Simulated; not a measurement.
The gradient vanishes at this geometry of [BH3]+ (point group C2v).

```xyz
4

B     -0.2834     0.0000     0.0000
H     -0.4643     0.0000     1.1674
H     -0.4643     0.0000    -1.1674
H      1.2119     0.0000     0.0000
```
Charge +1, spin multiplicity 2.

Q: Minimum or saddle, according to frozen-core MP2/def2-TZVP, unrestricted as run?

A: First-order saddle, 165i cm⁻¹. Modes (cm⁻¹): 165i, 955, 968, 1078, 2657, 2894. The lowest imaginary mode moves mainly H4, H2, H3. Stepping along it and relaxing lowers the energy by 3.08 kcal/mol: it rearranges (formed B1–H4), and the centre is planar with angles of 68°, 146° and 146° (that point against this one: B–H 1.17/1.27 against 1.18/1.50 Å; sorted bond angles differing by up to 47°, perhaps another electronic state), and the point group is then C2v (minimum). At the final point <S²> of the reference = 0.76.
